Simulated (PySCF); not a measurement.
# Molecular orbitals of TlAt⁺

PBE0 at R = 3.463 Å; PySCF, scalar-relativistic core potentials, basis sets Tl def2-SVP with ECP60, At def2-SVP with ECP60. State: ²Π (doublet), unpaired electrons π ↑. Only the outer orbitals are listed, counted within each symmetry, core potentials removing the inner ones.

| spin | orbital | occ. | ε (eV) | on Tl (%) | main shells (%) |
| --- | --- | --- | --- | --- | --- |
| α | 8σ | 1 | -16.39 | 94 | 94 Tl s |
| α | 5π | 1 | -13.40 | 1 | 99 At p |
| α | 9σ | 1 | -12.52 | 13 | 87 At p |
| α | 5π | 1 | -12.26 | 1 | 99 At p |
| α | 6π | 0 | -6.77 | 99 | 99 Tl p |
| α | 6π | 0 | -6.71 | 99 | 99 Tl p |
| α | 10σ | 0 | -6.16 | 92 | 92 Tl p |
| β | 8σ | 1 | -16.38 | 95 | 95 Tl s |
| β | 9σ | 1 | -12.17 | 14 | 86 At p, 8 Tl p |
| β | 5π | 1 | -11.88 | 1 | 99 At p |
| β | 5π | 0 | -9.85 | 2 | 98 At p |
| β | 6π | 0 | -6.73 | 98 | 98 Tl p |
| β | 6π | 0 | -6.72 | 99 | 99 Tl p |

Task: Which are the highest filled and the lowest empty level, where do they sit, and how wide is the gap?

Result: Highest filled β 5π at -11.88 eV (in %: 99 At p); lowest empty β 5π at -9.85 eV (in %: 98 At p); the gap at PBE0 is 2.03 eV. Both belong to one degenerate shell, split only by its one-sided filling, so this is no excitation gap.

| Quantity | Value |
| --- | --- |
| bond order (Mayer) | 0.37 |
| ⟨S²⟩ | 0.752 |
| charge on Tl (Mulliken, basis-dependent) | 0.80 |
| charge on Tl (Löwdin, basis-dependent) | 0.69 |
| dipole moment (positive dipole points towards At; it is taken about the centre of mass and depends on that origin) | -4.43 D |
| polarisability along the bond | 95.6 bohr³ |
| polarisability across the bond | 39.8 bohr³ |

Spin–orbit coupling is left out, which matters for elements this heavy, above all for dissociation energies. The state was picked by a PBE0 search and need not be the measured ground state.
